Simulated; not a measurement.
All-electron atom: Cm29+ in [Kr] 4d10 4f14 5s2 5p5 (the NIST ground configuration). Method: Dirac Kohn-Sham, BLYP, spin-unpolarised, spherical densities, finite nucleus; open shells fill j = l - 1/2 first; Fermi nuclear charge, rms radius 5.8153 fm; computed with a radial shooting solver on a logarithmic mesh with Libxc functionals.

Unscreened Slater integrals over Kohn-Sham orbitals (hartree). Large and small components are both included. Empty in this configuration: 5d3/2.

F0(5p3/2,5p3/2): 1.3864
F2(5p3/2,5p3/2): 0.74521
F0(5p3/2,5p1/2): 1.4456
G2(5p3/2,5p1/2): 0.72703
F0(5p3/2,5s1/2): 1.4577
G1(5p3/2,5s1/2): 0.93212
F0(5p3/2,4f7/2): 1.6976
F2(5p3/2,4f7/2): 0.55303
G2(5p3/2,4f7/2): 0.16320
G4(5p3/2,4f7/2): 0.15495
F0(5p3/2,5d3/2): 1.3573
F2(5p3/2,5d3/2): 0.72144
G1(5p3/2,5d3/2): 0.91535
G3(5p3/2,5d3/2): 0.58640
F0(5p1/2,5p1/2): 1.5188
F0(5p1/2,5s1/2): 1.5335
G1(5p1/2,5s1/2): 1.0580
F0(5p1/2,4f7/2): 1.8273
G4(5p1/2,4f7/2): 0.19772
F0(5p1/2,5d3/2): 1.4118
G1(5p1/2,5d3/2): 0.88883
F0(5s1/2,5s1/2): 1.5490
F0(5s1/2,4f7/2): 1.8540
G3(5s1/2,4f7/2): 0.21736
F0(5s1/2,5d3/2): 1.4229
G2(5s1/2,5d3/2): 0.68310
F0(4f7/2,4f7/2): 2.8183
F2(4f7/2,4f7/2): 1.4726
F4(4f7/2,4f7/2): 0.95559
F6(4f7/2,4f7/2): 0.69736
F0(4f7/2,5d3/2): 1.6487
F2(4f7/2,5d3/2): 0.51634
G3(4f7/2,5d3/2): 0.16125
G5(4f7/2,5d3/2): 0.13676
F0(5d3/2,5d3/2): 1.3309
F2(5d3/2,5d3/2): 0.70396

Cost: the run behind this took 0.19 s of wall time on one thread (processor not recorded).
